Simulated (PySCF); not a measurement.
C3H9Ga, SMILES C[CH](C)[GaH2]. Atoms are numbered in the order given.

```xyz
13

Ga    -1.0579     0.0164     0.0000
H     -1.8468     0.1496     1.3643
H     -1.8468     0.1496    -1.3643
C      0.9048    -0.3700     0.0000
C      1.6097     0.1163     1.2730
C      1.6097     0.1163    -1.2730
H      0.9308    -1.4795     0.0000
H      2.6687    -0.2000     1.2919
H      1.6054     1.2178     1.3432
H      1.1316    -0.2702     2.1874
H      1.1316    -0.2702    -2.1874
H      2.6687    -0.2000    -1.2919
H      1.6054     1.2178    -1.3432
```

The structure is a stationary point at B3LYP-D3(BJ)/def2-SVP. The structure was generated by enumeration; whether it is a known compound was not checked.

Two levels are set side by side: PBE/pcSseg-1 (PySCF) and B3LYP/pcSseg-1 (PySCF). GIAO shifts against TMS (¹H), TMS (¹³C) at the same level; non-relativistic, no solvent, atoms listed together averaged. Differences are taken from unrounded values.

| quantity | PBE |
|---|---|
| δ(¹H) of H2, H3 (ppm) | 7.01 |
| δ(¹³C) of C4 (ppm) | 36.1 |
| δ(¹³C) of C5, C6 (ppm) | 24.7 |
| δ(¹H) of H7 (ppm) | 1.18 |

### Question
These are the PBE values. What does B3LYP give? (Estimate from the structure and the level; the computed values follow.)

### Answer

```csv
quantity,B3LYP,PBE minus B3LYP
"δ(¹H) of H2, H3 (ppm)",6.69,0.32
δ(¹³C) of C4 (ppm),33.9,2.3
"δ(¹³C) of C5, C6 (ppm)",24.8,-0.2
δ(¹H) of H7 (ppm),0.96,0.22
```

Rough cost on one machine, each run with all the roots and properties that it gave: B3LYP against PBE within a factor of 2.
